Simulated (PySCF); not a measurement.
BrHg, charge +1, singlet, at a GFN2-xTB geometry (such geometries of metal compounds can be far from the true shape) (core potentials on Hg).

Here is a job for PySCF.
```python
from pyscf import gto, scf, dft, solvent

mol = gto.M(
    atom='''
Hg   -0.00000000   -0.00000000   -0.70930791
Br    0.00000000    0.00000000    1.62127522
''',
    basis='def2-svpd',
    ecp={'Hg': 'def2-svpd'},
    charge=1,
    verbose=4,
)

mf = dft.RKS(mol)
mf.xc = 'm062x'
mf = mf.PCM()
mf.with_solvent.method = 'IEF-PCM'
mf.with_solvent.eps = 7.4257
mf.with_solvent.lebedev_order = 11
mf.kernel()
```

What does this run give for the total energy, HOMO energy, number of basis functions?


The total energy is -2727.0724 Eh. The HOMO energy comes out as -10.68 eV and the number of basis functions comes out as 76.
